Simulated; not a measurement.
Computed with an electronic-structure code on PBE0-D4/def2-TZVP structures; ΔE is electronic, products minus reactants. CBS: MP2 limit from def2 TZ/QZ plus the TZ coupled-cluster correction, frozen cores. This one scheme is used for every species. DFT in def2-TZVPP. B3LYP here is the variant with VWN-RPA as its local correlation; programs differ in this. For Ge outer-core shells are correlated without core-valence functions, which leaves a few kJ/mol of doubt a bond. Scalar relativity is left out up to krypton. One conformer a species, not always the lowest.

`C[O][GeH]([F])[F]` + H₂O → `C[O][GeH]([OH])[F]` + H–F  (formal hydrolysis of a Ge–F bond)

| level | ΔE (kJ/mol) | difference from CCSD(T)/CBS |
| --- | --- | --- |
| PBE-D4 | 28.1 | 2.6 |
| r2SCAN-D4 | 30.9 | 5.4 |
| PBE0-D4 | 27.0 | 1.5 |
| B3LYP-D4 | 29.9 | 4.4 |
| ωB97X-V | 30.3 | 4.8 |
| ωB97M-V | 29.4 | 3.9 |
| B2PLYP | 30.2 | 4.7 |
| PBE | 30.0 | 4.5 |
| r2SCAN | 31.5 | 6.0 |
| PBE0 | 28.6 | 3.1 |
| B3LYP | 32.9 | 7.4 |
| HF/def2-TZVPP | 35.4 | 9.9 |
| MP2/def2-TZVPP | 24.1 | -1.4 |
| SCS-MP2/def2-TZVPP | 27.1 | 1.6 |
| CCSD/def2-TZVPP | 27.0 | 1.5 |
| CCSD(T)/def2-TZVPP | 25.8 | 0.3 |
| HF/def2-QZVPP | 37.4 | 11.9 |
| MP2/def2-QZVPP | 24.6 | -0.9 |
| SCS-MP2/def2-QZVPP | 27.8 | 2.3 |
| HF/CBS(def2) | 37.7 | 12.2 |
| MP2/CBS(def2) | 23.8 | -1.7 |
| CCSD/CBS(def2) | 26.6 | 1.1 |
| CCSD(T)/CBS | 25.5 | 0 |

Largest T1 diagnostic among the species: 0.012.

In def2-TZVPP, CCSD(T) changes the Hartree–Fock value by −9.5 kJ/mol (the triples alone add −1.1 kJ/mol) and MP2 changes it by −11.3 kJ/mol.

CCSD(T)/CBS has its own doubt, a few kJ/mol and more with outer-core shells, so smaller differences from it don't rank the levels.

Wall times of runs on species here (2 to 10 atoms): B97M-V/def2-TZVPP single point (3 runs), 0.45 to 15 s each on 2 to 4 threads; PBE0-D4/def2-TZVP relaxation (4 runs), 0.76 to 52 s each on 2 to 4 threads, plus one NVIDIA H100 GPU for one of the runs. They ran on AMD EPYC 7R13 or Arm Neoverse N1 (where recorded). Some hosts and some GPUs were shared, and the program was a development build.
